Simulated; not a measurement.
Exchange energies: the exact (Fock) value of the Kohn-Sham orbitals and density-functional approximations, as 100 (|E| - |E exact|)/|E exact|, negative where the magnitude is too small. Species: Ba+ [Xe] 6s1; Bi3+ [Hg]; Te4+ [Kr] 4d10 5s2; Rb [Kr] 5s1. Method: non-relativistic Kohn-Sham, PBE, spin-polarised, spherical densities, point nucleus; computed with a radial shooting solver on a logarithmic mesh with Libxc functionals. Every spin shell is full or empty, so the densities are truly spherical. Functionals are evaluated on that one density, not self-consistently.

| functional | Ba+ | Bi3+ | Te4+ | Rb |
|---|---|---|---|---|
| exact (hartree) | -188.965 | -365.365 | -167.601 | -97.8067 |
| LDA | -4.65 | -3.76 | -4.80 | -5.47 |
| PBEsol | -2.19 | -1.78 | -2.24 | -2.50 |
| EV93 | -0.38 | -0.53 | -0.29 | -0.05 |
| TPSS | -0.33 | -0.45 | -0.30 | -0.12 |
| revTPSS | -0.94 | -0.91 | -0.92 | -0.82 |
| SCAN | +0.13 | +0.04 | +0.16 | +0.25 |
| Tao-Mo | -0.83 | -0.84 | -0.81 | -0.68 |
| TASK | -2.21 | -1.80 | -2.21 | -2.42 |

Run times: 4 timed runs behind this needed 0.21 to 0.29 s of wall time each, on one thread (processor not recorded).
